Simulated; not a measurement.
Born–Oppenheimer molecular dynamics of CH$_{8}$ClNSi (12 atoms, charge 0, multiplicity 1). It starts from a rough guess of a transition structure, not a stationary point.

Computed with UKS LDA/STO-3G.

```json
{
  "ensemble": "NVE (velocity Verlet)",
  "time step": "0.5 fs",
  "steps asked": "150",
  "starting velocities drawn for": "100 K",
  "seed": "210770"
}
```

Frames 0.5 fs apart, positions in Å, forces in eV/Å.

Velocities at 60.0 fs (Å/ps):

```
Si 4.16 -7.71 5.77
C 0.55 12.69 -5.71
H 29.16 -57.99 -4.56
H 22.23 -28.49 41.18
Cl -3.02 2.57 -2.31
H -36.56 18.47 -16.54
N -5.34 -0.86 -0.13
H -2.61 3.69 3.90
H -2.73 -21.57 -8.59
H -14.25 14.56 -1.99
H 45.10 -1.32 -9.97
H 17.52 57.75 -13.00
```

```xyz
12
Properties=species:S:1:pos:R:3:forces:R:3 time_fs=60.0 energy_less_start_eV=-1.057 T=916
Si -0.917 -0.080 -0.193 -0.92 1.36 -1.00
C 0.280 -1.254 0.579 -0.19 -0.23 -1.31
H -0.835 0.302 -1.592 0.29 -0.11 0.06
H -1.501 0.949 0.688 0.44 -0.35 -0.21
Cl -2.596 -1.335 -0.504 -0.62 -0.46 0.22
H 1.112 1.699 0.542 1.46 0.89 1.05
N 0.838 1.776 -0.453 0.82 2.31 -5.94
H 0.680 -0.796 1.446 1.06 0.40 1.30
H 1.041 -1.520 -0.151 0.64 0.16 0.01
H -0.186 -2.201 0.846 -0.52 -0.08 0.23
H 1.756 1.584 -1.192 -2.75 0.14 3.37
H 0.678 2.922 -0.793 0.30 -4.03 2.21
12
Properties=species:S:1:pos:R:3:forces:R:3 time_fs=60.5 energy_less_start_eV=-0.872 T=775
Si -0.915 -0.083 -0.190 -0.99 1.39 -1.09
C 0.280 -1.248 0.576 0.00 -0.56 -1.14
H -0.820 0.273 -1.594 0.27 -0.02 0.06
H -1.490 0.934 0.709 0.41 -0.29 -0.27
Cl -2.597 -1.334 -0.505 -0.62 -0.46 0.24
H 1.095 1.709 0.535 1.67 0.82 1.68
N 0.835 1.776 -0.454 0.86 2.70 -6.76
H 0.680 -0.794 1.450 1.03 0.33 1.14
H 1.040 -1.531 -0.156 0.53 0.26 0.14
H -0.194 -2.194 0.846 -0.44 0.02 0.22
H 1.775 1.584 -1.194 -3.02 0.21 3.54
H 0.687 2.946 -0.797 0.29 -4.40 2.24
12
Properties=species:S:1:pos:R:3:forces:R:3 time_fs=61.0 energy_less_start_eV=-0.805 T=724
Si -0.913 -0.087 -0.187 -1.04 1.42 -1.19
C 0.280 -1.242 0.572 0.26 -0.84 -0.83
H -0.805 0.243 -1.596 0.24 0.06 0.07
H -1.477 0.919 0.728 0.37 -0.22 -0.31
Cl -2.599 -1.333 -0.506 -0.61 -0.45 0.26
H 1.083 1.722 0.532 1.76 0.76 1.97
N 0.833 1.776 -0.456 0.93 2.91 -7.02
H 0.682 -0.791 1.456 0.92 0.20 0.84
H 1.041 -1.541 -0.160 0.40 0.35 0.28
H -0.203 -2.187 0.845 -0.36 0.12 0.20
H 1.787 1.584 -1.186 -3.13 0.24 3.54
H 0.697 2.959 -0.796 0.25 -4.56 2.18
12
Properties=species:S:1:pos:R:3:forces:R:3 time_fs=61.5 energy_less_start_eV=-0.868 T=771
Si -0.911 -0.090 -0.185 -1.08 1.44 -1.32
C 0.280 -1.236 0.569 0.58 -1.08 -0.41
H -0.789 0.214 -1.598 0.22 0.15 0.09
H -1.463 0.903 0.747 0.32 -0.13 -0.34
Cl -2.600 -1.331 -0.507 -0.61 -0.43 0.28
H 1.075 1.736 0.534 1.71 0.70 1.87
N 0.831 1.777 -0.458 1.01 2.97 -6.65
H 0.687 -0.787 1.464 0.76 0.02 0.44
H 1.043 -1.550 -0.163 0.26 0.43 0.41
H -0.212 -2.179 0.846 -0.25 0.23 0.18
H 1.792 1.584 -1.170 -3.09 0.24 3.41
H 0.707 2.962 -0.789 0.17 -4.55 2.04
12
Properties=species:S:1:pos:R:3:forces:R:3 time_fs=62.0 energy_less_start_eV=-1.044 T=905
Si -0.909 -0.094 -0.182 -1.10 1.46 -1.46
C 0.281 -1.230 0.565 0.90 -1.28 0.08
H -0.772 0.186 -1.599 0.19 0.23 0.11
H -1.449 0.887 0.765 0.26 -0.04 -0.35
Cl -2.602 -1.330 -0.509 -0.60 -0.42 0.30
H 1.070 1.752 0.540 1.53 0.61 1.40
N 0.828 1.778 -0.463 1.08 2.90 -5.70
H 0.693 -0.783 1.474 0.57 -0.16 0.01
H 1.045 -1.558 -0.165 0.14 0.50 0.51
H -0.223 -2.171 0.846 -0.14 0.33 0.15
H 1.789 1.586 -1.146 -2.89 0.20 3.12
H 0.718 2.954 -0.777 0.07 -4.33 1.83
12
Properties=species:S:1:pos:R:3:forces:R:3 time_fs=62.5 energy_less_start_eV=-1.287 T=1090
Si -0.908 -0.097 -0.180 -1.12 1.48 -1.60
C 0.281 -1.224 0.562 1.21 -1.46 0.58
H -0.755 0.158 -1.601 0.16 0.30 0.13
H -1.434 0.870 0.783 0.19 0.07 -0.36
Cl -2.604 -1.329 -0.510 -0.59 -0.40 0.32
H 1.070 1.769 0.549 1.25 0.49 0.68
N 0.826 1.780 -0.468 1.07 2.68 -4.24
H 0.701 -0.780 1.483 0.37 -0.34 -0.41
H 1.048 -1.565 -0.166 0.03 0.55 0.58
H -0.233 -2.162 0.847 -0.03 0.40 0.12
H 1.779 1.587 -1.114 -2.48 0.11 2.66
H 0.729 2.935 -0.761 -0.07 -3.88 1.54
12
Properties=species:S:1:pos:R:3:forces:R:3 time_fs=63.0 energy_less_start_eV=-1.534 T=1277
Si -0.906 -0.100 -0.177 -1.13 1.50 -1.76
C 0.282 -1.219 0.559 1.48 -1.61 1.05
H -0.738 0.130 -1.602 0.12 0.38 0.15
H -1.419 0.854 0.799 0.11 0.17 -0.35
Cl -2.606 -1.328 -0.511 -0.57 -0.38 0.33
H 1.072 1.787 0.561 0.92 0.32 -0.13
N 0.825 1.782 -0.473 0.87 2.25 -2.39
H 0.710 -0.778 1.491 0.19 -0.48 -0.78
H 1.050 -1.571 -0.166 -0.05 0.58 0.62
H -0.244 -2.152 0.849 0.07 0.44 0.10
H 1.764 1.589 -1.076 -1.79 -0.05 2.01
H 0.740 2.907 -0.742 -0.23 -3.11 1.14
12
Properties=species:S:1:pos:R:3:forces:R:3 time_fs=63.5 energy_less_start_eV=-1.706 T=1406
Si -0.905 -0.103 -0.175 -1.12 1.51 -1.91
C 0.283 -1.214 0.555 1.70 -1.74 1.48
H -0.720 0.104 -1.603 0.08 0.45 0.18
H -1.403 0.839 0.815 0.04 0.28 -0.34
Cl -2.607 -1.327 -0.512 -0.56 -0.36 0.35
H 1.077 1.806 0.572 0.56 0.11 -0.89
N 0.823 1.785 -0.480 0.38 1.51 -0.26
H 0.719 -0.776 1.498 0.02 -0.57 -1.07
H 1.053 -1.575 -0.164 -0.10 0.58 0.62
H -0.254 -2.141 0.850 0.17 0.44 0.08
H 1.744 1.591 -1.034 -0.75 -0.30 1.14
H 0.750 2.872 -0.719 -0.42 -1.90 0.62
12
Properties=species:S:1:pos:R:3:forces:R:3 time_fs=64.0 energy_less_start_eV=-1.727 T=1419
Si -0.903 -0.106 -0.173 -1.10 1.52 -2.06
C 0.285 -1.210 0.553 1.86 -1.85 1.84
H -0.702 0.078 -1.603 0.04 0.51 0.21
H -1.387 0.824 0.830 -0.04 0.37 -0.32
Cl -2.609 -1.326 -0.513 -0.54 -0.34 0.36
H 1.083 1.826 0.580 0.19 -0.14 -1.50
N 0.822 1.788 -0.486 -0.47 0.35 2.01
H 0.728 -0.776 1.502 -0.11 -0.62 -1.27
H 1.055 -1.578 -0.161 -0.11 0.56 0.57
H -0.264 -2.130 0.852 0.25 0.41 0.07
H 1.722 1.592 -0.988 0.67 -0.65 0.08
H 0.759 2.832 -0.696 -0.64 -0.13 0.00
12
Properties=species:S:1:pos:R:3:forces:R:3 time_fs=64.5 energy_less_start_eV=-1.550 T=1283
Si -0.902 -0.109 -0.172 -1.07 1.52 -2.20
C 0.287 -1.205 0.550 1.94 -1.93 2.12
H -0.684 0.054 -1.603 0.00 0.57 0.23
H -1.372 0.809 0.844 -0.12 0.46 -0.30
Cl -2.611 -1.325 -0.514 -0.51 -0.31 0.38
H 1.089 1.845 0.585 -0.16 -0.39 -1.89
N 0.820 1.790 -0.492 -1.62 -1.29 4.20
H 0.737 -0.778 1.503 -0.20 -0.62 -1.36
H 1.057 -1.579 -0.156 -0.10 0.51 0.49
H -0.274 -2.117 0.854 0.31 0.34 0.07
H 1.702 1.591 -0.942 2.38 -1.08 -1.04
H 0.767 2.792 -0.672 -0.86 2.20 -0.69
12
Properties=species:S:1:pos:R:3:forces:R:3 time_fs=65.0 energy_less_start_eV=-1.215 T=1032
Si -0.901 -0.112 -0.170 -1.03 1.53 -2.32
C 0.289 -1.201 0.548 1.96 -1.98 2.32
H -0.665 0.031 -1.602 -0.05 0.63 0.25
H -1.357 0.796 0.857 -0.19 0.54 -0.29
Cl -2.613 -1.324 -0.515 -0.49 -0.29 0.39
H 1.095 1.863 0.586 -0.46 -0.63 -2.04
N 0.818 1.793 -0.497 -2.80 -3.23 5.99
H 0.746 -0.781 1.500 -0.25 -0.57 -1.35
H 1.059 -1.579 -0.150 -0.05 0.43 0.37
H -0.283 -2.103 0.856 0.36 0.24 0.08
H 1.687 1.588 -0.899 4.04 -1.50 -2.01
H 0.773 2.756 -0.649 -1.04 4.82 -1.38
12
Properties=species:S:1:pos:R:3:forces:R:3 time_fs=65.5 energy_less_start_eV=-0.875 T=779
Si -0.900 -0.114 -0.169 -0.98 1.54 -2.41
C 0.292 -1.198 0.547 1.90 -2.00 2.42
H -0.648 0.010 -1.601 -0.10 0.68 0.26
H -1.342 0.785 0.870 -0.25 0.61 -0.29
Cl -2.615 -1.323 -0.516 -0.46 -0.26 0.40
H 1.100 1.880 0.582 -0.70 -0.82 -1.95
N 0.816 1.795 -0.501 -3.56 -4.98 7.01
H 0.753 -0.785 1.495 -0.25 -0.48 -1.24
H 1.060 -1.579 -0.144 0.02 0.33 0.22
H -0.291 -2.089 0.859 0.39 0.11 0.09
H 1.682 1.582 -0.861 5.10 -1.76 -2.60
H 0.776 2.733 -0.630 -1.11 7.03 -1.92
```

Of the whole run (75 fs, mean temperature of the second half 992 K): The conserved energy stayed within 2.4 meV per atom of its start (net change -0.94 meV per atom), so there is no drift, though single steps change it by up to 23 meV in the whole system, a sign of fast motions only just resolved. The system heated up, since it started high on the potential surface and ran downhill. A run of 0.075 ps of so small a system gives no equilibrium averages. The orbitals stay closed-shell, which can raise the energy where a bond breaks towards radicals; this wasn't checked here. Limits of this set-up: minimal basis.

Run time: 7.8 min on 1 thread of Intel(R) Xeon(R) Processor @ 2.50GHz (Skylake/Cascade Lake) (shared host), peak memory 0.11 GiB.
